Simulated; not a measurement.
def2 core potentials replace the inner electrons of In, Sb.

Species: In19Sb19H44 rod of 8 cages (charge 0, multiplicity 1).

Calculation: PBE-D3(BJ)/def2-SVP run with an electronic-structure code. No frequencies were computed at this level.

Input:
```yaml
crystal:
  periodic: [false, false, false]
  atoms:
    - { symbol: In, position_ang: [-2.448259, 0.809798, -0.772037] }
    - { symbol: Sb, position_ang: [-4.033489, -0.846074, 0.782996] }
    - { symbol: Sb, position_ang: [-0.816071, -0.813102, -2.425104] }
    - { symbol: Sb, position_ang: [-0.825913, 2.44589, 0.822417] }
    - { symbol: In, position_ang: [-5.692257, -2.436505, -0.807279] }
    - { symbol: In, position_ang: [-2.38353, -2.448906, -4.003701] }
    - { symbol: In, position_ang: [-2.454013, -2.442248, 2.469971] }
    - { symbol: In, position_ang: [0.810585, -2.432617, -0.82502] }
    - { symbol: In, position_ang: [0.848031, 0.826005, -4.074255] }
    - { symbol: In, position_ang: [0.796422, 0.79744, 2.451425] }
    - { symbol: In, position_ang: [0.823494, 4.028112, -0.834703] }
    - { symbol: Sb, position_ang: [-4.076956, -4.057519, -2.449144] }
    - { symbol: Sb, position_ang: [-0.805803, -4.049486, 0.831682] }
    - { symbol: Sb, position_ang: [-0.810918, -0.800174, 4.085909] }
    - { symbol: Sb, position_ang: [2.440802, -0.820537, 0.842635] }
    - { symbol: Sb, position_ang: [2.424149, 2.431151, -2.444902] }
    - { symbol: In, position_ang: [-2.4572, -5.640482, -0.788897] }
    - { symbol: In, position_ang: [4.061945, 0.798116, -0.768462] }
    - { symbol: Sb, position_ang: [-7.250899, -4.062476, 0.837349] }
    - { symbol: Sb, position_ang: [-4.086859, -4.058062, 4.032242] }
    - { symbol: Sb, position_ang: [2.458823, 2.435192, 4.034357] }
    - { symbol: Sb, position_ang: [2.457479, 5.645457, 0.816847] }
    - { symbol: In, position_ang: [-5.681747, -5.658816, -4.022944] }
    - { symbol: In, position_ang: [-5.647711, -5.698833, 2.448887] }
    - { symbol: In, position_ang: [4.04709, 4.037856, -4.052164] }
    - { symbol: In, position_ang: [4.060219, 4.043901, 2.404756] }
    - { symbol: Sb, position_ang: [-4.035631, -7.242711, 0.799315] }
    - { symbol: Sb, position_ang: [5.66348, 2.459635, 0.83373] }
    - { symbol: In, position_ang: [-8.91372, -5.68655, -0.830051] }
    - { symbol: In, position_ang: [4.056871, 7.326299, -0.822564] }
    - { symbol: Sb, position_ang: [-7.275905, -7.303655, -2.447194] }
    - { symbol: Sb, position_ang: [5.663425, 5.695947, -2.414389] }
    - { symbol: In, position_ang: [-5.628935, -8.944546, -0.780326] }
    - { symbol: In, position_ang: [7.298554, 4.061743, -0.786118] }
    - { symbol: Sb, position_ang: [5.676667, 5.659877, 4.004417] }
    - { symbol: Sb, position_ang: [5.618289, 8.916455, 0.811062] }
    - { symbol: In, position_ang: [7.301989, 7.292099, 2.42215] }
    - { symbol: Sb, position_ang: [8.900095, 5.68063, 0.822806] }
    - { symbol: H, position_ang: [-3.450477, 1.816178, -1.816464] }
    - { symbol: H, position_ang: [-5.075122, 0.173809, 1.808366] }
    - { symbol: H, position_ang: [-1.800561, 3.431289, 1.817999] }
    - { symbol: H, position_ang: [-6.686231, -1.391092, -1.823143] }
    - { symbol: H, position_ang: [-1.365964, -3.440439, -5.058673] }
    - { symbol: H, position_ang: [-3.454066, -1.394181, -5.057915] }
    - { symbol: H, position_ang: [1.840732, -3.41544, -1.830234] }
    - { symbol: H, position_ang: [1.836482, -0.220992, -5.075778] }
    - { symbol: H, position_ang: [-0.207519, 1.813834, -5.039968] }
    - { symbol: H, position_ang: [-0.182495, 5.107356, -1.824069] }
    - { symbol: H, position_ang: [0.179164, -5.05316, 1.802371] }
    - { symbol: H, position_ang: [-1.813283, 0.209444, 5.060498] }
    - { symbol: H, position_ang: [0.169478, -1.810318, 5.044566] }
    - { symbol: H, position_ang: [3.414907, -1.821028, 1.795036] }
    - { symbol: H, position_ang: [-1.408329, -6.707465, -1.82153] }
    - { symbol: H, position_ang: [5.059555, -0.202423, -1.790979] }
    - { symbol: H, position_ang: [-8.304799, -3.031085, 1.806671] }
    - { symbol: H, position_ang: [-5.022637, -3.022446, 5.041623] }
    - { symbol: H, position_ang: [-3.055193, -5.065203, 5.036103] }
    - { symbol: H, position_ang: [1.460522, 3.439222, 5.074349] }
    - { symbol: H, position_ang: [3.404931, 1.42877, 5.087033] }
    - { symbol: H, position_ang: [1.447419, 6.738801, 1.807243] }
    - { symbol: H, position_ang: [-4.652269, -6.686351, -5.043046] }
    - { symbol: H, position_ang: [-6.710853, -4.683089, -5.03984] }
    - { symbol: H, position_ang: [-6.695814, -6.677999, 3.434923] }
    - { symbol: H, position_ang: [5.080266, 3.041661, -5.063807] }
    - { symbol: H, position_ang: [3.02357, 5.103661, -5.074168] }
    - { symbol: H, position_ang: [-3.022921, -8.329189, 1.79185] }
    - { symbol: H, position_ang: [6.673127, 1.44475, 1.838278] }
    - { symbol: H, position_ang: [-9.928171, -4.670923, -1.835222] }
    - { symbol: H, position_ang: [-9.948171, -6.74011, 0.190274] }
    - { symbol: H, position_ang: [3.068382, 8.288802, -1.833706] }
    - { symbol: H, position_ang: [-8.27542, -8.296759, -3.465248] }
    - { symbol: H, position_ang: [6.6942, 6.684387, -3.450411] }
    - { symbol: H, position_ang: [-4.649378, -9.933435, -1.83379] }
    - { symbol: H, position_ang: [-6.703438, -9.919544, 0.210106] }
    - { symbol: H, position_ang: [8.311422, 3.058056, -1.850133] }
    - { symbol: H, position_ang: [4.646391, 6.643662, 5.056733] }
    - { symbol: H, position_ang: [6.658628, 4.655973, 5.060425] }
    - { symbol: H, position_ang: [4.66308, 9.891452, 1.826054] }
    - { symbol: H, position_ang: [6.684239, 9.938389, -0.185074] }
    - { symbol: H, position_ang: [8.286091, 8.329081, 3.419522] }
    - { symbol: H, position_ang: [9.895765, 4.709186, 1.81778] }
    - { symbol: H, position_ang: [9.89953, 6.699951, -0.232219] }
basis:
  gaussian: { orbitals: def2-svp }
hamiltonian:
  xc: pbe
  dispersion: d3bj
relax:
  max_steps: 150
  f_tol: 0.02
scf:
  lower_state_search: "off"
```

Output:

```
[...]
14560 factors; their error is unknown
mean field -223249.60821361 eV, -8204.2717778307 hartree, gradient 1.7e-6 eV, S^2 0.000000; 0 other end points of the search recorded, 0 dependent functions left out
reference -223249.60844468 eV, -8204.2717863225 hartree; 440, 440 occupied and 768, 768 virtual orbitals, 14560 factors
relax step   9: F+E_penalty+E_count = -223256.12403919 eV  Δ(F+E_penalty+E_count) = -3.279e-3 eV  max|allowed force component| = 3.314e-2 eV/Å  Δτ_max = 0.0522 Å  (21 SCF iters, accepted)
these checks for a lower state are left out or cut short: stability, starts, cluster_reference, orbital_swaps, neighbouring_geometries, increment
14560 factors; their error is unknown
mean field -223249.60966894 eV, -8204.2718313130 hartree, gradient 1.7e-6 eV, S^2 0.000000; 0 other end points of the search recorded, 0 dependent functions left out
reference -223249.60989987 eV, -8204.2718397996 hartree; 440, 440 occupied and 768, 768 virtual orbitals, 14560 factors
relax step  10: F+E_penalty+E_count = -223256.12675241 eV  Δ(F+E_penalty+E_count) = -2.713e-3 eV  max|allowed force component| = 3.316e-2 eV/Å  Δτ_max = 0.0607 Å  (21 SCF iters, accepted)
these checks for a lower state are left out or cut short: stability, starts, cluster_reference, orbital_swaps, neighbouring_geometries, increment
14560 factors; their error is unknown
mean field -223249.61048452 eV, -8204.2718612849 hartree, gradient 1.7e-6 eV, S^2 0.000000; 0 other end points of the search recorded, 0 dependent functions left out
reference -223249.61071532 eV, -8204.2718697667 hartree; 440, 440 occupied and 768, 768 virtual orbitals, 14560 factors
relax step  11: F+E_penalty+E_count = -223256.12908279 eV  Δ(F+E_penalty+E_count) = -2.330e-3 eV  max|allowed force component| = 2.174e-2 eV/Å  Δτ_max = 0.0579 Å  (21 SCF iters, accepted)
these checks for a lower state are left out or cut short: stability, starts, cluster_reference, orbital_swaps, neighbouring_geometries, increment
14560 factors; their error is unknown
mean field evaluation 96: about -223249.6055 eV, gradient 7.8e-4 eV
mean field -223249.60546890 eV, -8204.2716769645 hartree, gradient 2.8e-6 eV, S^2 0.000000; 0 other end points of the search recorded, 0 dependent functions left out
reference -223249.60569924 eV, -8204.2716854292 hartree; 440, 440 occupied and 768, 768 virtual orbitals, 14560 factors
relax step  12: F+E_penalty+E_count = -223256.12257687 eV  Δ(F+E_penalty+E_count) = +6.506e-3 eV  max|allowed force component| = 6.402e-2 eV/Å  Δτ_max = 0.1205 Å  (20 SCF iters, rejected (line search))
these checks for a lower state are left out or cut short: stability, starts, cluster_reference, orbital_swaps, neighbouring_geometries, increment
14560 factors; their error is unknown
mean field -223249.60934287 eV, -8204.2718193302 hartree, gradient 1.8e-6 eV, S^2 0.000000; 0 other end points of the search recorded, 0 dependent functions left out
reference -223249.60957351 eV, -8204.2718278061 hartree; 440, 440 occupied and 768, 768 virtual orbitals, 14560 factors
relax step  13: F+E_penalty+E_count = -223256.13077542 eV  Δ(F+E_penalty+E_count) = -1.693e-3 eV  max|allowed force component| = 3.381e-2 eV/Å  Δτ_max = 0.0579 Å  (21 SCF iters, accepted)
these checks for a lower state are left out or cut short: stability, starts, cluster_reference, orbital_swaps, neighbouring_geometries, increment
14560 factors; their error is unknown
mean field -223249.60182439 eV, -8204.2715430312 hartree, gradient 3.0e-6 eV, S^2 0.000000; 0 other end points of the search recorded, 0 dependent functions left out
reference -223249.60205457 eV, -8204.2715514901 hartree; 440, 440 occupied and 768, 768 virtual orbitals, 14560 factors
relax step  14: F+E_penalty+E_count = -223256.12334758 eV  Δ(F+E_penalty+E_count) = +7.428e-3 eV  max|allowed force component| = 6.956e-2 eV/Å  Δτ_max = 0.0966 Å  (20 SCF iters, rejected (line search))
these checks for a lower state are left out or cut short: stability, starts, cluster_reference, orbital_swaps, neighbouring_geometries, increment
14560 factors; their error is unknown
mean field -223249.60622221 eV, -8204.2717046480 hartree, gradient 1.7e-6 eV, S^2 0.000000; 0 other end points of the search recorded, 0 dependent functions left out
reference -223249.60645260 eV, -8204.2717131146 hartree; 440, 440 occupied and 768, 768 virtual orbitals, 14560 factors
relax step  15: F+E_penalty+E_count = -223256.13093846 eV  Δ(F+E_penalty+E_count) = -1.630e-4 eV  max|allowed force component| = 3.946e-2 eV/Å  Δτ_max = 0.0466 Å  (21 SCF iters, accepted)
these checks for a lower state are left out or cut short: stability, starts, cluster_reference, orbital_swaps, neighbouring_geometries, increment
14560 factors; their error is unknown
mean field -223249.61055942 eV, -8204.2718640377 hartree, gradient 1.7e-6 eV, S^2 0.000000; 0 other end points of the search recorded, 0 dependent functions left out
reference -223249.61078985 eV, -8204.2718725059 hartree; 440, 440 occupied and 768, 768 virtual orbitals, 14560 factors
relax step  16: F+E_penalty+E_count = -223256.13279455 eV  Δ(F+E_penalty+E_count) = -1.856e-3 eV  max|allowed force component| = 5.853e-3 eV/Å  Δτ_max = 0.0184 Å  (22 SCF iters, accepted)
Total energy: -223256.13302498 eV, -8204.5115602260 hartree
Atom 0 at    -2.608103     0.747316    -1.131711 Å, force     0.001542    -0.003050    -0.001432 eV/Å
Atom 1 at    -4.187607    -0.934311     0.552602 Å, force     0.003149    -0.000394    -0.000145 eV/Å
Atom 2 at    -0.840524    -0.843803    -2.617986 Å, force    -0.001192    -0.000371     0.001130 eV/Å
Atom 3 at    -0.817997     2.420095     0.536697 Å, force     0.001520     0.001464    -0.000342 eV/Å
Atom 4 at    -6.018592    -2.693837    -0.968971 Å, force    -0.000760    -0.000854    -0.002576 eV/Å
Atom 5 at    -2.584452    -2.595047    -4.250973 Å, force    -0.000647    -0.001303    -0.000355 eV/Å
Atom 6 at    -2.588391    -2.590579     2.143286 Å, force    -0.000391    -0.000099    -0.000321 eV/Å
Atom 7 at     0.751876    -2.608121    -1.129503 Å, force    -0.002179     0.001091    -0.000933 eV/Å
Atom 8 at     0.794683     0.795789    -4.313813 Å, force     0.001468     0.001448     0.000997 eV/Å
Atom 9 at     0.807797     0.810197     2.151888 Å, force    -0.000336    -0.000828     0.001633 eV/Å
Atom 10 at     0.780195     4.136230    -1.093702 Å, force     0.000764    -0.001075    -0.001186 eV/Å
Atom 11 at    -4.191580    -4.200093    -2.480623 Å, force     0.001049     0.001193     0.001158 eV/Å
Atom 12 at    -0.928710    -4.188668     0.555082 Å, force     0.000209     0.002863     0.000606 eV/Å
Atom 13 at    -0.854588    -0.852482     3.759097 Å, force    -0.000118    -0.000015    -0.000924 eV/Å
Atom 14 at     2.421081    -0.814749     0.539172 Å, force     0.001258     0.001617    -0.000374 eV/Å
Atom 15 at     2.519245     2.520703    -2.590788 Å, force    -0.000913    -0.002994     0.000830 eV/Å
Atom 16 at    -2.685049    -6.023805    -0.965218 Å, force    -0.002195    -0.000488    -0.002064 eV/Å
Atom 17 at     4.136219     0.785330    -1.090406 Å, force    -0.002088     0.001505    -0.001760 eV/Å
Atom 18 at    -7.511810    -4.357658     0.799801 Å, force    -0.001320    -0.002150    -0.003950 eV/Å
Atom 19 at    -4.181672    -4.185336     3.856402 Å, force    -0.000571     0.000145     0.000457 eV/Å
Atom 20 at     2.503320     2.510873     3.815720 Å, force    -0.000060    -0.000378    -0.003379 eV/Å
Atom 21 at     2.534487     5.767502     0.664690 Å, force     0.001964    -0.000315    -0.001971 eV/Å
Atom 22 at    -5.891997    -5.905084    -4.149202 Å, force    -0.001295    -0.001377     0.000607 eV/Å
Atom 23 at    -6.068832    -6.074300     2.508206 Å, force    -0.001182    -0.000798     0.001825 eV/Å
Atom 24 at     4.112455     4.114005    -4.353912 Å, force     0.001250     0.000824    -0.001111 eV/Å
Atom 25 at     4.217284     4.226778     2.304713 Å, force     0.000909     0.000523     0.005853 eV/Å
Atom 26 at    -4.349332    -7.517477     0.802932 Å, force    -0.001015     0.000152    -0.005205 eV/Å
Atom 27 at     5.762130     2.543039     0.669340 Å, force    -0.000322     0.001536    -0.002171 eV/Å
Atom 28 at    -9.443827    -6.042967    -0.675979 Å, force     0.001263     0.001759    -0.001537 eV/Å
Atom 29 at     4.159774     7.525996    -0.878835 Å, force    -0.001314     0.001404    -0.000664 eV/Å
Atom 30 at    -7.364727    -7.375860    -2.140001 Å, force    -0.003832    -0.002821     0.003716 eV/Å
Atom 31 at     5.735559     5.739053    -2.399528 Å, force    -0.000311     0.000149     0.002807 eV/Å
Atom 32 at    -6.030593    -9.452263    -0.673702 Å, force     0.001041     0.000351    -0.000815 eV/Å
Atom 33 at     7.521665     4.166836    -0.874088 Å, force     0.001007    -0.000688    -0.000548 eV/Å
Atom 34 at     5.842059     5.852434     4.064363 Å, force     0.000210     0.000780    -0.003217 eV/Å
Atom 35 at     5.889705     8.909839     1.091243 Å, force    -0.000548     0.001134     0.000692 eV/Å
Atom 36 at     7.729269     7.742429     2.949309 Å, force     0.000165    -0.000242     0.001147 eV/Å
Atom 37 at     8.900899     5.907052     1.089947 Å, force     0.001397     0.000882     0.000678 eV/Å
Atom 38 at    -3.550122     1.985595    -1.928836 Å, force    -0.001302     0.000957    -0.000705 eV/Å
Atom 39 at    -4.921671     0.090940     1.735885 Å, force    -0.001879     0.001496     0.001757 eV/Å
Atom 40 at    -1.590230     3.437532     1.701589 Å, force    -0.000722     0.000596     0.000288 eV/Å
Atom 41 at    -7.037675    -1.520374    -1.771742 Å, force     0.001058     0.000075    -0.000155 eV/Å
Atom 42 at    -1.418380    -3.649639    -5.006099 Å, force    -0.000397     0.000237     0.000267 eV/Å
Atom 43 at    -3.638404    -1.433161    -5.013173 Å, force    -0.000317    -0.000000    -0.000055 eV/Å
Atom 44 at     1.992066    -3.549300    -1.924716 Å, force     0.000723    -0.001057    -0.000591 eV/Å
Atom 45 at     2.017725    -0.196674    -5.062372 Å, force    -0.000065     0.000044     0.000037 eV/Å
Atom 46 at    -0.201237     2.019052    -5.057538 Å, force     0.000078    -0.000156    -0.000102 eV/Å
Atom 47 at    -0.131723     5.406403    -1.873145 Å, force    -0.000179     0.000403    -0.000548 eV/Å
Atom 48 at     0.096863    -4.919757     1.740049 Å, force     0.001018    -0.001533     0.001012 eV/Å
Atom 49 at    -1.640848     0.169002     4.900163 Å, force     0.000233     0.000981     0.000478 eV/Å
Atom 50 at     0.166192    -1.635693     4.902874 Å, force     0.001126     0.000196     0.000549 eV/Å
Atom 51 at     3.438816    -1.584719     1.705304 Å, force     0.000550    -0.000597     0.000401 eV/Å
Atom 52 at    -1.509650    -7.042063    -1.765950 Å, force     0.000891     0.000163    -0.000623 eV/Å
Atom 53 at     5.408808    -0.124513    -1.868350 Å, force     0.000378    -0.000299    -0.000515 eV/Å
Atom 54 at    -8.283318    -3.275762     1.901878 Å, force     0.000286     0.000814     0.000755 eV/Å
Atom 55 at    -4.834663    -3.044259     4.972897 Å, force    -0.000611    -0.000189     0.000113 eV/Å
Atom 56 at    -3.039324    -4.838174     4.971577 Å, force     0.000218    -0.000945     0.000750 eV/Å
Atom 57 at     1.655396     3.471862     4.963109 Å, force    -0.001709     0.000471     0.001359 eV/Å
Atom 58 at     3.465509     1.666707     4.964930 Å, force     0.000077    -0.001698     0.001150 eV/Å
Atom 59 at     1.737498     6.780218     1.815174 Å, force    -0.000873     0.001481     0.000118 eV/Å
Atom 60 at    -4.787051    -7.009825    -4.926298 Å, force     0.000143    -0.000448     0.000305 eV/Å
Atom 61 at    -6.996259    -4.802811    -4.930690 Å, force    -0.000608     0.000304     0.000237 eV/Å
Atom 62 at    -6.831018    -6.835630     3.881084 Å, force     0.000312     0.000334     0.000980 eV/Å
Atom 63 at     5.392969     3.169223    -5.057379 Å, force    -0.000603     0.000012    -0.000185 eV/Å
Atom 64 at     3.167429     5.393414    -5.059006 Å, force    -0.000099    -0.000363    -0.000169 eV/Å
Atom 65 at    -3.267589    -8.286670     1.906669 Å, force     0.001107    -0.000288     0.001396 eV/Å
Atom 66 at     6.773639     1.747957     1.822206 Å, force     0.001285    -0.000789     0.000003 eV/Å
Atom 67 at   -10.308709    -4.903630    -1.673314 Å, force     0.000747    -0.001547     0.001356 eV/Å
Atom 68 at   -10.123023    -7.068796     0.562519 Å, force     0.000554     0.001832    -0.000204 eV/Å
Atom 69 at     3.367307     8.873778    -1.648074 Å, force     0.000541    -0.000249     0.000496 eV/Å
Atom 70 at    -8.357868    -8.370631    -3.144262 Å, force     0.001682     0.001416     0.000527 eV/Å
Atom 71 at     6.831228     6.834336    -3.164010 Å, force    -0.000661    -0.000426    -0.000662 eV/Å
Atom 72 at    -4.889204   -10.316085    -1.669517 Å, force    -0.001033     0.000464     0.001142 eV/Å
Atom 73 at    -7.056318   -10.132241     0.564476 Å, force     0.001807     0.000497    -0.000343 eV/Å
Atom 74 at     8.871442     3.374879    -1.640135 Å, force     0.000254    -0.000114     0.000149 eV/Å
Atom 75 at     4.836058     6.649709     5.206743 Å, force    -0.001149     0.001046     0.000869 eV/Å
Atom 76 at     6.639822     4.846267     5.206252 Å, force     0.001405    -0.000908     0.000804 eV/Å
Atom 77 at     4.998402    10.057634     2.012967 Å, force    -0.000369    -0.002584     0.000658 eV/Å
Atom 78 at     6.864038    10.084677     0.297035 Å, force     0.000506     0.000052    -0.000572 eV/Å
Atom 79 at     8.664773     8.679712     4.069114 Å, force     0.000450     0.000587     0.000022 eV/Å
Atom 80 at    10.063033     5.028397     2.005765 Å, force    -0.002545    -0.000772     0.001001 eV/Å
Atom 81 at    10.061317     6.891403     0.286881 Å, force     0.000118    -0.000073    -0.000705 eV/Å
Dipole moment:     5.220356     5.231143     4.143949 e Å
Checks for a lower state left out: stability, starts, cluster_reference, orbital_swaps, neighbouring_geometries, increment
```

Cost: around 120 core-minutes (rough).
